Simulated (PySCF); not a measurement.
Input for PySCF:
```python
from pyscf import gto, scf, dft

mol = gto.M(
    atom='''
C     1.455800   -0.052900    0.033900
Se    0.050900    0.470700   -1.214200
C    -1.456800    0.057000   -0.046900
H     1.402100   -1.125500    0.210300
H     2.411400    0.204500   -0.418700
H     1.327300    0.495600    0.965300
H    -1.379900   -0.977700    0.277400
H    -2.368000    0.203200   -0.617200
H    -1.443000    0.725100    0.810100
''',
    basis='def2-sv(p)',
    charge=0,
    spin=2,
    verbose=4,
)

mf = dft.UKS(mol)
mf.xc = 'm06'
mf.kernel()
```

**Question.** What does this run give for the Mulliken (on the basis functions themselves) charges in atom order, number of basis functions?

**Answer.** 
```
Item                                                                                                                                             Value
------------------------------------------------------------------  ----------------------------------------------------------------------------------
Mulliken (on the basis functions themselves) charges in atom order  C1 -0.45, Se2 0.08, C3 -0.45, H4 0.14, H5 0.14, H6 0.13, H7 0.13, H8 0.14, H9 0.14
number of basis functions                                                                                                                           72
```

These charges belong to a triplet of dimethyl selenide (`spin=2`), an excited state: the molecule's ground state is a closed-shell singlet. The triplet on which the SCF converged isn't shown to be the lowest one either.
